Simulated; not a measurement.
Rn84+, configuration [He]. Method: scalar-relativistic Kohn-Sham, BLYP, spin-polarised, spherical densities, finite nucleus; Fermi nuclear charge, rms radius 5.6915 fm; computed with a radial shooting solver on a logarithmic mesh with Libxc functionals.

Normalised radial functions P(r) = r R(r), r in bohr:

```
   r/bohr * 1s (the largest magnitude, 7.2, reaches the edge; | marks zero)
0.0006734 |              *
0.0007295 |               *
 0.000784 |                *
0.0008425 |                *
0.0009054 |                 *
0.0009808 |                  *
 0.001054 |                   *
 0.001133 |                    *
 0.001217 |                      *
 0.001308 |                       *
 0.001417 |                        *
 0.001523 |                         *
 0.001637 |                          *
 0.001759 |                            *
 0.001905 |                             *
 0.002048 |                              *
   0.0022 |                                *
 0.002365 |                                 *
 0.002541 |                                   *
 0.002753 |                                    *
 0.002958 |                                      *
 0.003179 |                                       *
 0.003417 |                                         *
 0.003701 |                                          *
 0.003977 |                                            *
 0.004274 |                                             *
 0.004593 |                                              *
 0.004936 |                                                *
 0.005348 |                                                 *
 0.005747 |                                                  *
 0.006176 |                                                   *
 0.006637 |                                                    *
  0.00719 |                                                     *
 0.007726 |                                                     *
 0.008303 |                                                      *
 0.008923 |                                                      *
 0.009589 |                                                      *
  0.01039 |                                                      *
  0.01116 |                                                     *
    0.012 |                                                    *
  0.01289 |                                                   *
  0.01397 |                                                  *
  0.01501 |                                                *
  0.01613 |                                              *
  0.01733 |                                            *
  0.01863 |                                          *
  0.02018 |                                       *
  0.02169 |                                    *
   0.0233 |                                 *
  0.02504 |                              *
  0.02713 |                           *
  0.02916 |                        *
  0.03133 |                     *
  0.03367 |                  *
  0.03618 |               *
   0.0392 |            *
  0.04212 |          *
  0.04527 |        *
  0.04865 |      *
   0.0527 |    *
  0.05664 |   *
  0.06086 |  *
```

1s: eigenvalue -110684 eV, 0 radial nodes, <r> = 0.0150 bohr, 90 % of the charge inside 0.0275 bohr.

Run time: the run behind this needed 0.04 s (wall time) on one thread (processor not recorded).
